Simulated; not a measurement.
PBE against CCSD(T) for ZrH4, multiplicity 1. Each level is taken at its own relaxed geometries (where no basis is named, def2-TZVP with def2 ECPs; no orbitals frozen; DFT functionals carry a dispersion term only where D3 is named).

The structure compared is the lowest at CCSD(T) among those that both levels reach and that pass the checks made (modes over 15 cm⁻¹, clear bonding, no singlet with degenerate open orbitals and, where defined, T1 under 0.022 for singlets or 0.03 for open shells and <S²> within 0.1 of the pure value). Its geometry at CCSD(T):

```xyz
5

Zr     0.0000     0.0000     0.0000
H     -0.5336    -0.9242     1.5093
H     -0.5336    -0.9242    -1.5093
H      1.8407     0.1697     0.0000
H     -0.7734     1.6789     0.0000
```
Charge 0, spin multiplicity 1.

| quantity | HF | PBE | MP2 | CCSD(T) | PBE − CCSD(T) |
|---|---|---|---|---|---|
| mean Zr–H bond (Å) | 1.862 | 1.852 | 1.840 | 1.848 | +0.003 |
| highest mode (cm⁻¹) | 1809 | 1701 | 1811 | 1773 | -71 |
| harmonic zero-point energy (kcal/mol) | 14.11 | 13.55 | 14.14 | 13.83 | -0.29 |

The ab initio and DFT runs are restricted. Only some starts were tried; other isomers or loose complexes may lie lower. Modes are matched by rank, not by symmetry. 

CCSD(T) is a level with limits of its own, so these are differences from it and not errors. Differences are taken before rounding.
Like structures have the same bonds, angles within 12° and torsions within 30°; open shells and d-metal species must also agree within 0.045 Å and 12 % in the top mode, and such a diatomic may not be both longer by over 0.015 Å and stiffer by over 3 % at one level, to screen out the grossest mismatches of electronic state.
CCSD(T): Frozen orbitals beyond the core potentials: 0.
Bonds are judged by distance (1.2 times the sum of covalent radii, 1.32 for bridging hydrogen, 1.5 where pieces are held stiffly; atoms across a flat four-ring of two O, N, S or halogen bridges, and doubly bridged s-block atoms, are not joined).
